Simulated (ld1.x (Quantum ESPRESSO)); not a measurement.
# Logarithmic derivatives: Ti (Z = 22), PAW

```
Element                 : Ti
Generator               : ld1.x (Quantum ESPRESSO) 7.5
Type                    : PAW
Functional              : PBE
Relativity              : fully relativistic
Frozen core             : [Ar]
Valence charge          : 4
Reference configuration : 3d2 4s0 4p0 (charge +2)
Partial waves           : 4s (bound, empty): rcut 2.64, rcutus 2.94 bohr; 4s channel at 0.5 Ry: rcut 2.64, rcutus 2.94 bohr; 4p (bound, empty): rcut 2.08, rcutus 2.78 bohr; 4p channel at 0.05 Ry: rcut 2.08, rcutus 2.78 bohr; 3d (bound): rcut 2.34, rcutus 2.78 bohr; 3d channel at -0.85 Ry: rcut 2.34, rcutus 2.78 bohr
Local potential         : all-electron potential smoothed inside 2.84 bohr (lloc = -1)
Core correction         : a·sin(br)/r model core, default radius (ld1.x builds one for every PAW set, though the input has nlcc=.false.)
Augmentation charge     : BESSEL, radius 1.52 bohr
```

Open shells are filled in proportion to 2j + 1 (rel_dist='average').

The phase is arctan(r·u′/u) with u = r·R(r), unwrapped; energies in Ry, scanned from -3 to 5 Ry. A pole is an energy at which the radial function vanishes at the test radius. The pseudo phase is shifted by a multiple of π to meet the all-electron one at the reference energy, and phase errors are pseudo minus all-electron; the curves can meet again beyond the range given. Levels narrower than the energy grid can be missing from the lists of poles.

**Question.** For each channel, where are the poles, and over which energies does the pseudopotential scatter like the atom?

**Answer.**

```csv
channel,radius (bohr),reference energy (Ry),"poles, all-electron","poles, pseudo",unbroken range about the reference energy with phases within 0.05 rad,phase error 1 Ry above the reference energy (rad)
s,3.21,-1.24,-0.22,"-0.22, 3.03",below 1.8,-0.000
p1/2,3.21,-0.92,0.49,"0.48, 3.19",below 1.8,-0.000
p3/2,3.21,-0.91,0.51,"0.51, 3.05",below 1.7,-0.000
d3/2,3.21,-1.45,"-1.36, 1.73","-1.36, 1.79",below 3.0,-0.001
d5/2,3.21,-1.45,"-1.35, 1.73","-1.35, 1.79",below 3.0,-0.001
```

The ghost test of this file was not conclusive.

Phases in the s channel:

```tsv
E (Ry)	all-electron	pseudo
-3.00	1.301	1.300
-2.76	1.272	1.271
-2.52	1.232	1.232
-2.28	1.173	1.173
-2.04	1.076	1.075
-1.80	0.887	0.886
-1.56	0.424	0.423
-1.32	-0.516	-0.517
-1.08	-1.112	-1.112
-0.84	-1.348	-1.348
-0.60	-1.466	-1.466
-0.36	-1.538	-1.538
-0.12	-1.590	-1.590
0.12	-1.632	-1.633
0.36	-1.671	-1.671
0.60	-1.709	-1.710
0.84	-1.752	-1.752
1.08	-1.804	-1.805
1.32	-1.874	-1.878
1.56	-1.982	-1.995
1.80	-2.176	-2.223
2.04	-2.593	-2.790
2.28	-3.377	-3.755
2.52	-3.992	-4.270
2.76	-4.271	-4.503
3.00	-4.411	-4.685
3.24	-4.493	-5.135
3.48	-4.547	-7.255
3.72	-4.586	-7.577
3.96	-4.616	-7.671
4.20	-4.640	-7.722
4.44	-4.660	-7.756
4.68	-4.677	-7.781
4.92	-4.693	-7.802
```

Cost: the run behind this needed 1.9 s of wall time on one thread (processor not recorded).
